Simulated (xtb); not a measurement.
C₃H₉O₂, charge +1, quintet, geometry from GFN2-xTB of the parent state (a higher spin typed on purpose: for a closed-shell molecule this is an excited state); xtb 6.7.1 with GFN2-xTB.

The xtb input:
```
$ xtb mol.xyz --gfn 2 --chrg 1 --uhf 4 --json

# file mol.xyz
14

C      1.90256653     0.13273951     0.22931323
C      0.49582885     0.33006446    -0.30342228
O     -0.31372959     1.12733899     0.57664253
C     -0.28997026    -0.99773531    -0.37170092
O     -1.68739764    -0.60981735    -0.24032343
H      2.44780409     1.07243547     0.22405553
H      1.87290621    -0.24272709     1.24880984
H      2.43889837    -0.57506465    -0.39490858
H      0.52050449     0.79741032    -1.29492390
H     -0.08468147     2.06137258     0.51216333
H     -0.15407281    -1.50754515    -1.32500202
H      0.00636017    -1.65370747     0.44833871
H     -1.50165895     0.33613819     0.23410841
H     -2.18759284    -1.21889740     0.33166565
```

The log (banner, timings and long lists left out):

```
   ID    Z sym.   atoms
    1    6 C      1, 2, 4
    2    8 O      3, 5
    3    1 H      6-14

           -------------------------------------------------
          |                Calculation Setup                |
           -------------------------------------------------

           -------------------------------------------------
          |                 G F N 2 - x T B                 |
           -------------------------------------------------

          ...................................................
          :                      SETUP                      :
          :.................................................:
          :  # basis functions                  29          :
          :  # atomic orbitals                  29          :
          :  # shells                           19          :
          :  # electrons                        32          :
          :  max. iterations                   250          :
          :  Hamiltonian                  GFN2-xTB          :
          :  restarted?                      false          :
          :  GBSA solvation                  false          :
          :  PC potential                    false          :
          :  electronic temp.          300.0000000     K    :
          :  accuracy                    1.0000000          :
          :  -> integral cutoff          0.2500000E+02      :
          :  -> integral neglect         0.1000000E-07      :
          :  -> SCF convergence          0.1000000E-05 Eh   :
          :  -> wf. convergence          0.1000000E-03 e    :
          :  Broyden damping             0.4000000          :
          :  net charge                          1          :
          :  unpaired electrons                  4          :
          ...................................................

 iter      E             dE          RMSdq      gap      omega  full diag
   1    -17.9738756 -0.179739E+02  0.309E+00    0.78       0.0  T
   2    -17.9046792  0.691965E-01  0.330E+00    0.70       1.0  T
   3    -17.9896770 -0.849978E-01  0.165E+00    0.82       1.0  T
   4    -17.9119968  0.776802E-01  0.232E+00    0.74       1.0  T
   5    -18.0059849 -0.939881E-01  0.507E-01    0.80       1.0  T
   6    -18.0079344 -0.194956E-02  0.355E-01    0.79       1.0  T
   7    -18.0082490 -0.314522E-03  0.269E-01    0.79       1.0  T
   8    -18.0084731 -0.224179E-03  0.107E-01    0.79       1.0  T
   9    -18.0085844 -0.111244E-03  0.692E-02    0.79       1.0  T
  10    -18.0086228 -0.384223E-04  0.355E-02    0.79       1.0  T
  11    -18.0086324 -0.954534E-05  0.115E-02    0.79       2.3  T
  12    -18.0086323  0.859811E-07  0.634E-03    0.79       4.2  T
  13    -18.0086327 -0.464193E-06  0.901E-04    0.79      29.7  T
  14    -18.0086327  0.343366E-08  0.880E-04    0.79      30.4  T

   *** convergence criteria satisfied after 14 iterations ***

         :::::::::::::::::::::::::::::::::::::::::::::::::::::
         ::                     SUMMARY                     ::
         :::::::::::::::::::::::::::::::::::::::::::::::::::::
         :: total energy             -17.832570515182 Eh    ::
         :: gradient norm              0.670731510868 Eh/a0 ::
         :: HOMO-LUMO gap              0.788829804959 eV    ::
         ::.................................................::
         :: SCC energy               -18.008624846697 Eh    ::
         :: -> isotropic ES            0.110965732432 Eh    ::
         :: -> anisotropic ES         -0.010961208347 Eh    ::
         :: -> anisotropic XC          0.006092469504 Eh    ::
         :: -> dispersion             -0.005293710332 Eh    ::
         :: repulsion energy           0.176054331516 Eh    ::
         :: add. restraining           0.000000000000 Eh    ::
         :: total charge               1.000000000000 e     ::
         :::::::::::::::::::::::::::::::::::::::::::::::::::::

           -------------------------------------------------
          |                Property Printout                |
           -------------------------------------------------

    * Orbital Energies and Occupations

         #    Occupation            Energy/Eh            Energy/eV
      -------------------------------------------------------------
         1        2.0000           -0.9195534             -25.0223
       ...           ...                  ...                  ...
         6        2.0000           -0.7781746             -21.1752
         7        2.0000           -0.7764089             -21.1272
         8        2.0000           -0.7575372             -20.6136
         9        2.0000           -0.7291752             -19.8419
        10        2.0000           -0.7132587             -19.4088
        11        2.0000           -0.6980526             -18.9950
        12        2.0000           -0.6823515             -18.5677
        13        2.0000           -0.6592706             -17.9397
        14        1.9257           -0.6462496             -17.5853
        15        1.0743           -0.6414580             -17.4550
        16        1.0000           -0.6238579             -16.9760
        17        1.0000           -0.2417266              -6.5777
        18        1.0000           -0.1632899              -4.4433 (HOMO)
        19        0.0000           -0.1343010              -3.6545 (LUMO)
        20                         -0.1124682              -3.0604
        21                         -0.0712117              -1.9378
        22                         -0.0574839              -1.5642
        23                         -0.0220003              -0.5987
        24                         -0.0043375              -0.1180
        25                          0.0160006               0.4354
        26                          0.0505426               1.3753
        27                          0.0687856               1.8718
        28                          0.0880954               2.3972
        29                          0.1173563               3.1934
      -------------------------------------------------------------
                  HL-Gap            0.0289890 Eh            0.7888 eV
             Fermi-level           -0.3963246 Eh          -10.7845 eV

     #   Z          covCN         q      C6AA      α(0)
     1   6 C        3.753    -0.127    22.996     6.838
     2   6 C        3.720     0.016    20.423     6.455
     3   8 O        1.692    -0.360    20.086     6.051
     4   6 C        3.671    -0.059    21.898     6.708
     5   8 O        2.415    -0.325    19.404     5.949
     6   1 H        0.925     0.170     1.264     1.758
     7   1 H        0.925     0.139     1.471     1.896
     8   1 H        0.925     0.096     1.820     2.110
     9   1 H        0.924     0.200     1.097     1.638
    10   1 H        0.805     0.259     0.860     1.457
    11   1 H        0.925     0.183     1.190     1.706
    12   1 H        0.924     0.172     1.253     1.750
    13   1 H        0.803     0.349     0.590     1.206
    14   1 H        0.804     0.288     0.757     1.367

 Mol. C6AA /au·bohr⁶  :       1043.595763
 Mol. C8AA /au·bohr⁸  :      21877.557201
 Mol. α(0) /au        :         46.889193

Wiberg/Mayer (AO) data.
largest (>0.10) Wiberg bond orders for each atom

 ---------------------------------------------------------------------------
     #   Z sym  total        # sym  WBO       # sym  WBO       # sym  WBO
 ---------------------------------------------------------------------------
     1   6 C    3.883 --     7 H    0.901     8 H    0.898     2 C    0.892
                             6 H    0.831     3 O    0.102
     2   6 C    3.732 --     4 C    0.987     1 C    0.892     3 O    0.789
                             9 H    0.740
     3   8 O    2.144 --     2 C    0.789    10 H    0.764    13 H    0.191
                             1 C    0.102
     4   6 C    3.613 --     2 C    0.987    12 H    0.817    11 H    0.751
                             5 O    0.712
     5   8 O    2.309 --    14 H    0.768     4 C    0.712    13 H    0.535
     6   1 H    0.942 --     1 C    0.831
     7   1 H    0.971 --     1 C    0.901
     8   1 H    0.981 --     1 C    0.898
     9   1 H    0.920 --     2 C    0.740
    10   1 H    0.913 --     3 O    0.764
    11   1 H    0.917 --     4 C    0.751
    12   1 H    0.942 --     4 C    0.817
    13   1 H    0.862 --     5 O    0.535     3 O    0.191
    14   1 H    0.900 --     5 O    0.768
 ---------------------------------------------------------------------------

Topologies differ in total number of bonds
Writing topology from bond orders to xtbtopo.mol

molecular dipole:
                 x           y           z       tot (Debye)
 q only:        0.483      -0.318      -0.157
   full:        0.634      -0.275      -0.177       1.813
molecular quadrupole (traceless):
                xx          xy          yy          xz          yz          zz
 q only:        4.805       3.565       1.021      -1.320      -0.397      -5.827
  q+dip:        2.383       4.850       2.112      -1.114      -1.824      -4.495
   full:        3.237       4.428       2.082      -1.391      -1.317      -5.319

           -------------------------------------------------
          | TOTAL ENERGY              -17.832570515182 Eh   |
          | GRADIENT NORM               0.670731510868 Eh/α |
          | HOMO-LUMO GAP               0.788829804959 eV   |
           -------------------------------------------------

normal termination of xtb
```
